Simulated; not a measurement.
Neutral uranium, configuration [Rn] 5f3 6d1 7s2 (the NIST ground configuration).

All-electron calculation, scalar-relativistic Kohn-Sham, LDA (Slater exchange, Perdew-Wang correlation), spin-polarised, spherical densities, point nucleus; open shells are filled with parallel spins first (spin-orbit coupling, left out, can overturn this in heavy ions). Program: a radial shooting solver on a logarithmic mesh with Libxc functionals.

Energy parts (hartree):
| part | energy |
|---|---|
| total | -27965.1544 |
| kinetic | 32924.3059 |
| electron-nucleus | -70842.9556 |
| Hartree | 10411.5721 |
| exchange-correlation | -458.0768 |

Orbitals (lengths in bohr, moments of r in powers of bohr):
orbital  occ.  eigenvalue (hartree)      <r>   <1/r>
1s up       1             -4263.819  0.01364   123.0
1s down     1             -4263.819  0.01364   123.0
2s up       1             -797.2629  0.05730   28.96
2s down     1             -797.2621  0.05730   28.96
2p up       3             -662.1590  0.05341   24.15
2p down     3             -662.1582  0.05341   24.15
3s up       1             -201.2789   0.1479   10.67
3s down     1             -201.2697   0.1479   10.67
3p up       3             -163.8006   0.1522   9.315
3p down     3             -163.7911   0.1522   9.315
3d up       5             -131.3536   0.1384   8.646
3d down     5             -131.3458   0.1384   8.646
4s up       1             -51.25579   0.3203   4.656
4s down     1             -51.24855   0.3203   4.656
4p up       3             -39.01788   0.3452   4.091
4p down     3             -39.01119   0.3452   4.091
4d up       5             -26.73471   0.3582   3.696
4d down     5             -26.72739   0.3582   3.696
4f up       7             -13.70642   0.3547   3.353
4f down     7             -13.69625   0.3546   3.353
5s up       1             -11.41406   0.6668   2.100
5s down     1             -11.38080   0.6661   2.103
5p up       3              -7.62555   0.7517   1.809
5p down     3              -7.58286   0.7506   1.812
5d up       5              -3.65572   0.8843   1.497
5d down     5              -3.60272   0.8826   1.501
5f up       3              -0.14950    1.487  0.9117
5f down     0              -0.09113    1.527  0.9005
6s up       1              -1.79005    1.468  0.8984
6s down     1              -1.72825    1.471  0.8961
6p up       3              -0.87899    1.816  0.7123
6p down     3              -0.82465    1.828  0.7072
6d up       1              -0.10256    3.185  0.4072
6d down     0              -0.07191    3.438  0.3816
7s up       1              -0.16954    3.974  0.3153
7s down     1              -0.14897    4.128  0.3028
7p up       0              -0.04814    5.846  0.2122
7p down     0              -0.03975    6.186  0.1998

The highest occupied level is 6d up at -2.791 eV. For comparison, the ionisation energy in NIST's Atomic Spectra Database is 6.194 eV (measured). In exact Kohn-Sham theory the highest level is minus the ionisation energy, but local and semilocal functionals leave it too shallow, through self-interaction and a potential that decays too fast; potentials with the right tail come closer.

The run behind this took 0.38 s of wall time on one thread (processor not recorded).
